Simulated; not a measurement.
Isolated molecules relaxed with PBE0-D4/def2-TZVP; ΔE leaves out vibrations. CBS: MP2 limit from def2 TZ/QZ plus the TZ coupled-cluster correction, frozen cores. Functionals use def2-TZVPP. B3LYP here is the variant with VWN-RPA as its local correlation; programs differ in this. HSE06 is defined as in plane-wave codes. Each species was taken in one conformer, which may not be the lowest.

`CB[CH2][AlH2]` + `OBCO` → `OB[CH2][AlH2]` + `CBCO`  (redistribution)

```
           level  ΔE (kJ/mol)
        B3LYP-D4         12.0
           HSE06         11.0
    MP2/def2-SVP         14.9
CCSD(T)/def2-SVP         14.9
```

(1) What does CCSD(T)/CBS give? (Estimate.)

(2) What do rigid-rotor, harmonic-oscillator terms from PBE0-D4/def2-TZVP frequencies (298.15 K, 1 bar) make of the CCSD(T)/CBS value? (An estimate is asked.)

Largest T1 diagnostic among the species: 0.012.

Results:

(1) The calculation gave: +13.6 kJ/mol. The listed levels differ from it by -1.6, -2.6, 1.3, 1.3 kJ/mol.

(2) The calculation gave: ΔZPE = -3.0 kJ/mol, ΔH = +11.7 kJ/mol, ΔS = 12 J/(mol·K), ΔG = +8.2 kJ/mol.

Leaving LDA and LC-ωPBE aside and taking each functional with its dispersion term where it has one, the values, not all of them listed here, spread over 2.4 kJ/mol, from B97M-V to revPBE-D4. LDA lies +3.4 kJ/mol from PBE without D4. In def2-TZVPP, CCSD(T) changes the Hartree–Fock value by +6.1 kJ/mol (the triples alone add +1.1 kJ/mol) and MP2 changes it by +6.6 kJ/mol.

CCSD(T)/CBS has its own doubt, a few kJ/mol and more with outer-core shells, so smaller differences from it don't rank the levels.

Wall times of runs on species here (9 to 12 atoms): revPBE-D4/def2-TZVPP single point (4 runs), 1.6 to 2.9 s each; PBE0-D4/def2-TZVPP single point (4 runs), 1.9 to 3.6 s each; B97M-V/def2-TZVPP single point (4 runs), 7 to 13 s each; PBE0-D4/def2-TZVP vibrational analysis (4 runs), 75 s to 2.7 min each. They ran on 2 threads of various AMD EPYC and Arm Neoverse processors. The hosts were shared, and the program was a development build.
